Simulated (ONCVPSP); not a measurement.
Cm (Z = 96): ONCV pseudisation with PBE, scalar-relativistic reference atom.

The input file (ONCVPSP 4.0.1):

```
# ATOM AND REFERENCE CONFIGURATION
# atsym  z   nc   nv     iexc    psfile
  Cm 96.00   13    4        4      upf
#
#   n    l    f
    1    0    2.00
    2    0    2.00
    2    1    6.00
    3    0    2.00
    3    1    6.00
    3    2   10.00
    4    0    2.00
    4    1    6.00
    4    2   10.00
    4    3   14.00
    5    0    2.00
    5    1    6.00
    5    2   10.00
    5    3    7.00
    6    0    2.00
    6    1    6.00
    6    2    1.00
#
# PSEUDOPOTENTIAL AND OPTIMIZATION
# lmax
    3
#
#   l,   rc,      ep,       ncon, nbas, qcut
    0    2.25    0.00    4    7    6.90
    1    1.95    0.00    4    8    3.70
    2    3.50    0.00    3    8    3.50
    3    1.45    0.00    4    9   10.50
#
# LOCAL POTENTIAL
# lloc, lpopt,  rc(5),   dvloc0
    3    5    1.45    0.00
#
# VANDERBILT-KLEINMAN-BYLANDER PROJECTORs
# l, nproj, debl
    0    3    3.50
    1    2    1.00
    2    1    3.20
    3    0    3.90
#
# MODEL CORE CHARGE
# icmod, fcfact, rcfact
    3    5.25    1.10
#
# LOG DERIVATIVE ANALYSIS
# epsh1, epsh2, depsh
   -4.00    5.00    0.02
#
# OUTPUT GRID
# rlmax, drl
    6.00    0.01
#
# TEST CONFIGURATIONS
# ncnf
    4
# nvcnf
#   n    l    f
    5
    5    3    7.00
    6    0    2.00
    6    1    6.00
    6    2    1.00
    7    0    2.00
#
    5
    5    3    7.00
    6    0    2.00
    6    1    6.00
    6    2    1.00
    7    0    1.00
#
    4
    5    3    7.00
    6    0    2.00
    6    1    6.00
    6    2    0.00
#
    5
    5    3    7.00
    6    0    2.00
    6    1    6.00
    6    2    1.00
    7    1    2.00
#
```

Command:

```bash
oncvpsp.x < Cm.dat > Cm.out
```

Output (shortened: citation, most of the input echo, consistency checks and plot data are left out):

```
ONCVPSP  (Optimized Norm-Conservinng Vanderbilt PSeudopotential)
scalar-relativistic version 4.0.1

#   n    l    f        energy (Ha)
    1    0    2.00    -4.7406581E+03
    2    0    2.00    -9.0160724E+02
    2    1    6.00    -7.3639775E+02
    3    0    2.00    -2.3122918E+02
    3    1    6.00    -1.8587745E+02
    3    2   10.00    -1.4934267E+02
    4    0    2.00    -6.0865317E+01
    4    1    6.00    -4.6092006E+01
    4    2   10.00    -3.2196598E+01
    4    3   14.00    -1.7793733E+01
    5    0    2.00    -1.4266175E+01
    5    1    6.00    -9.6053015E+00
    5    2   10.00    -4.9584478E+00
    5    3    7.00    -7.5912381E-01
    6    0    2.00    -2.5712784E+00
    6    1    6.00    -1.4626905E+00
    6    2    1.00    -5.3375787E-01

Reference configufation results
  iterations    24
  all-electron total energy (Ha)   -3.12249220D+04

Begin loop to  construct optimized pseudo wave functions
and semi-local pseudopoentials for all angular momenta

WARNING wellstate: moderately localized bound state found for n= 7 l=  0
WARNING scattering state with energy  0.05000000
WARNING will be used for the first projector

   Wellstate for l =  0  n =  8
     eigenvalue =   0.0500
     asymptotic potential =   0.5500
     half-point radius =  5.2612

   Wellstate for l =  0  n = 10
     eigenvalue =   3.5500
     asymptotic potential =   4.0500
     half-point radius =  4.1186

Calculating optimized projector #   1

 for l=   0

    Fraction of norm inside rc  0.969554
    Optimizing pswf for qcut=   6.89 a_B^-1,  ecut=  23.75 Ha
    Residual kinetic energy error=  7.02D-08 Ha

    Energy error per electron        Cutoff
         Ha          eV             Ha
         0.01000     0.27211       10.76
         0.00100     0.02721       14.16
         0.00010     0.00272       16.96
         0.00001     0.00027       19.25

Calculating optimized projector #   2

 for l=   0

    Fraction of norm inside rc  0.096753
    Optimizing pswf for qcut=   6.89 a_B^-1,  ecut=  23.75 Ha
    Residual kinetic energy error=  6.89D-08 Ha

    Energy error per electron        Cutoff
         Ha          eV             Ha
         0.01000     0.27211        9.56
         0.00100     0.02721       13.63
         0.00010     0.00272       16.84
         0.00001     0.00027       19.37

Calculating optimized projector #   3

 for l=   0

    Fraction of norm inside rc  0.070935
    Optimizing pswf for qcut=   6.89 a_B^-1,  ecut=  23.75 Ha
    Residual kinetic energy error=  1.05D-06 Ha

    Energy error per electron        Cutoff
         Ha          eV             Ha
         0.01000     0.27211       13.25
         0.00100     0.02721       17.18
         0.00010     0.00272       19.83
         0.00001     0.00027       22.11

WARNING wellstate: negative energy specified for n= 7 l=  1
WARNING scattering state with energy  0.25000000
WARNING will be used for the first projector

   Wellstate for l =  1  n =  8
     eigenvalue =   0.2500
     asymptotic potential =   0.7500
     half-point radius =  5.6686

Calculating optimized projector #   1

 for l=   1

    Fraction of norm inside rc  0.730596
    Optimizing pswf for qcut=   3.70 a_B^-1,  ecut=   6.84 Ha
    Residual kinetic energy error=  5.25D-03 Ha

    Energy error per electron        Cutoff
         Ha          eV             Ha
         0.01000     0.27211        4.34
         0.00100     0.02721       39.17
         0.00010     0.00272       53.47
         0.00001     0.00027       70.60

Calculating optimized projector #   2

 for l=   1

    Fraction of norm inside rc  0.052780
    Optimizing pswf for qcut=   3.70 a_B^-1,  ecut=   6.84 Ha
    Residual kinetic energy error=  2.24D-03 Ha

    Energy error per electron        Cutoff
         Ha          eV             Ha
         0.01000     0.27211        3.96
         0.00100     0.02721        9.53
         0.00010     0.00272       29.17
         0.00001     0.00027       52.85

Calculating optimized projector #   1

 for l=   2

    Fraction of norm inside rc  0.833053
    Optimizing pswf for qcut=   3.50 a_B^-1,  ecut=   6.12 Ha
    Residual kinetic energy error=  2.00D-05 Ha

    Energy error per electron        Cutoff
         Ha          eV             Ha
         0.01000     0.27211        3.60
         0.00100     0.02721        4.70
         0.00010     0.00272        5.51
         0.00001     0.00027        8.13

Calculating optimized projector #   1

 for l=   3

    Fraction of norm inside rc  0.732448
    Optimizing pswf for qcut=  10.50 a_B^-1,  ecut=  55.11 Ha
    Residual kinetic energy error=  5.87D-05 Ha

    Energy error per electron        Cutoff
         Ha          eV             Ha
         0.01000     0.27211       41.23
         0.00100     0.02721       47.97
         0.00010     0.00272       53.71
         0.00001     0.00027      146.58

Construct Vanderbilt / Kleinmman-Bylander projectors

B matrix Hermiticity error, ll=   0
   1   2   -2.9351E-04
   1   3   -6.5366E-04
   2   3   -1.6147E-04

  Orthonormal projector coefficients  1.7721E+01  3.3459E+00  2.3707E-01

B matrix Hermiticity error, ll=   1
   1   2   -1.6018E-04

  Orthonormal projector coefficients  1.3184E+01  1.7428E+00

Model core correction analysis
  based on d2Exc/dn_idn_j

d2excae - all-electron derivatives

   -1.594224D-02   -1.545065D-02   -1.160629D-02   -5.499232D-03
   -1.545049D-02   -2.229838D-02   -1.775967D-02   -6.418729D-03
   -1.160610D-02   -1.775961D-02   -2.015119D-02   -1.314924D-02
   -5.498985D-03   -6.418340D-03   -1.314911D-02   -2.285932D-02

d2excps - pseudofunction derivatives with no core correction

   -2.995350D-02   -2.476416D-02   -1.644764D-02   -5.937549D-03
   -2.476437D-02   -2.526862D-02   -1.921907D-02   -6.704799D-03
   -1.644771D-02   -1.921910D-02   -2.023623D-02   -1.318630D-02
   -5.937272D-03   -6.704347D-03   -1.318605D-02   -2.418089D-02

rms 2nd derivative error    5.196583E-03

rmatch, rhocmatch    1.0389   10.7547

Teter function model core charge with specified parameters

d2excps - pseudofunction derivatives with core correction

   -2.311304D-02   -2.075279D-02   -1.479573D-02   -5.856398D-03
   -2.075270D-02   -2.297238D-02   -1.830796D-02   -6.692528D-03
   -1.479562D-02   -1.830796D-02   -1.996050D-02   -1.322260D-02
   -5.856109D-03   -6.692071D-03   -1.322235D-02   -2.420150D-02

rms 2nd derivative error    2.864668E-03

Pseudoatom total energy  -95.347904

Diagnostic tests using Vanderbilt-Kleinman-Bylander pseudopotentials
  1 or more projectors used as specified by nproj input data

   l    rcore       rmatch      e in        delta e   norm test  slope test

   0   2.2610852   2.3297367  -2.5712784   0.0000025   1.0001859   1.0001759
   0   2.2610852   2.3297367   0.0500000   0.0000134   1.0001867   1.0001867
   0   2.2610852   2.3297367   3.5500000   0.0000194   1.0004173   1.0004173

   1   1.9586886   2.0181586  -1.4626905  -0.0000071   1.0000648   1.0000757
   1   1.9586886   2.0181586   0.2500000   0.0000127   1.0001971   1.0001971

   2   3.5202014   3.6270823  -0.5337579  -0.0000173   0.9997931   0.9997413

   3   1.4523335   1.4964295  -0.7591238   0.0000045   1.0000035   0.9999946

 Testing for bound ghosts
   n   l    E NL Schr. Eq   E Basis Diag.   E Cutoff

       0                       -7.833037     51.88  WARNING - GHOST(-)
   1   0       -2.571276       -2.570938     51.88

   2   1       -1.462698       -1.462616     78.95

       2                       -0.551249     20.90  WARNING - GHOST(-)
   3   2       -0.533775       -0.533336     20.90

 Testing for highly-localized positive-energy ghosts
       l    <radius>/rc     E Basis Diag.   E Cutoff

       1        0.258277       -0.556828     78.95  WARNING - GHOST(+)

Test configuration 0

   n   l     f        eae           eps        diff
   1   0  2.0000-4740.65808961
   2   0  2.0000 -901.60723908
   2   1  6.0000 -736.39774501
   3   0  2.0000 -231.22917734
   3   1  6.0000 -185.87745222
   3   2 10.0000 -149.34267322
   4   0  2.0000  -60.86531688
   4   1  6.0000  -46.09200579
   4   2 10.0000  -32.19659781
   4   3 14.0000  -17.79373307
   5   0  2.0000  -14.26617465
   5   1  6.0000   -9.60530148
   5   2 10.0000   -4.95844782
   5   3  7.0000   -0.75912381   -0.75911927    4.54D-06
   6   0  2.0000   -2.57127841   -2.57127596    2.45D-06
   6   1  6.0000   -1.46269050   -1.46269760   -7.11D-06
   6   2  1.0000   -0.53375787   -0.53377521   -1.73D-05

    Total energies and differences
      AE_ref= -3.12249220D+04  AE_tst= -3.12249220D+04  dif=  0.00D+00
      PS_ref= -9.53479044D+01  PS_tst= -9.53479044D+01  dif=  8.53D-14
      PSP excitation error= -8.53D-14

Test configuration 1

psatom: WARNING lschvkbb convergence error n,l,iter=   3   2   9
ea(ii),et,emin,emax -4.805831E-01 -5.286415E-01 -5.286415E-01 -5.286415E-01
run_config: WARNING for fully non-local PS atom, stg. 2
 WARNING no output for configuration 2

Test configuration 2

psatom: WARNING lschvkbb convergence error n,l,iter=   3   2  15
ea(ii),et,emin,emax -4.758218E-01 -5.234040E-01 -5.234040E-01 -5.234040E-01
run_config: WARNING for fully non-local PS atom, stg. 2
 WARNING no output for configuration 3

Test configuration 3

psatom: WARNING lschvkbb convergence error n,l,iter=   3   2   9
ea(ii),et,emin,emax -5.644838E-01 -5.705470E-01 -5.705470E-01 -5.705470E-01
run_config: WARNING for fully non-local PS atom, stg. 1
 WARNING no output for configuration 4

Test configuration 4

psatom: WARNING lschvkbb convergence error n,l,iter=   3   2  12
ea(ii),et,emin,emax -4.638974E-01 -5.102872E-01 -5.102872E-01 -5.102872E-01
run_config: WARNING for fully non-local PS atom, stg. 2
 WARNING no output for configuration 5
```

Note: ghosts flagged at negative energy: s at -213.1 eV, d at -15.0 eV, p at -15.2 eV; no localised positive-energy state flagged. A true bound ghost makes a file unfit for plane-wave use.

The run took about 5.6 s on one core of a shared server CPU.
